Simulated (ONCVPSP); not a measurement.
Plane-wave convergence, ONCV potential for Pa

| Quantity | Value |
| --- | --- |
| Element | Pa |
| Generator | ONCVPSP 4.0.1 |
| Type | optimised norm-conserving Vanderbilt (ONCV) |
| Functional | PBEsol |
| Relativity | scalar-relativistic |
| Frozen core | [Xe] 4f14 5d10 |
| Valence charge | 13 |
| Reference configuration | 5f2 6s2 6p6 6d1 7s1.5 (charge +0.5) |
| Partial waves | 6s+7s: rc 2.30 bohr, ncon 3, nbas 6, qcut 4.7 1/bohr, 2 projectors; 6p: rc 2.00 bohr, ncon 4, nbas 9, qcut 3.3 1/bohr, 3 projectors, debl 2.2 Ha; 6d: rc 2.70 bohr, ncon 4, nbas 7, qcut 3.5 1/bohr, 2 projectors, debl 1.1 Ha; 5f: rc 1.44 bohr, ncon 3, nbas 7, qcut 9.1 1/bohr, 2 projectors, debl 3 Ha |
| Local potential | polynomial inside 1.44 bohr (lpopt 5, dvloc0 0 Ha) |
| Core correction | Teter function, fcfact 4.75, rcfact 1.4 |

Q: For each optimised wave give the share of its norm inside rc, the residual kinetic energy above qcut (Ha) and the cutoffs (Ha) for errors of 10, 1, 0.1 and 0.01 mHa per electron.

A:

```
         wave  norm inside rc  residual KE  10 mHa  1 mHa  0.1 mHa  0.01 mHa
           6s           0.937      2.3e-05     6.2    8.3      9.9      19.2
           7s           0.072      2.4e-05     5.0    8.1      9.9      14.2
           6p           0.633      9.1e-03     4.4   51.9     68.4      88.3
p projector 2           0.084      1.1e-02     5.5   16.4     43.6      69.2
p projector 3           0.085      6.3e-02     9.9   24.2     77.7     107.7
           6d           0.422      2.6e-05     3.2    4.4      5.5      13.5
d projector 2           0.126      1.2e-04     3.8    5.0      6.9      15.9
           5f           0.518      2.2e-04    31.8   37.6     56.8     145.8
f projector 2           0.081      6.5e-04    33.3   40.3     64.9     129.9
```

The occupied waves need 52 Ha and 68 Ha for 1 and 0.1 mHa. Note: ghosts flagged at negative energy: s at -54.6 eV; GHOST(+) flagged for d at 95.7 eV, p at 195.3 eV. A true bound ghost makes a file unfit for plane-wave use.

Run time: the ONCVPSP run behind this needed 8.2 s on one thread (processor not recorded).
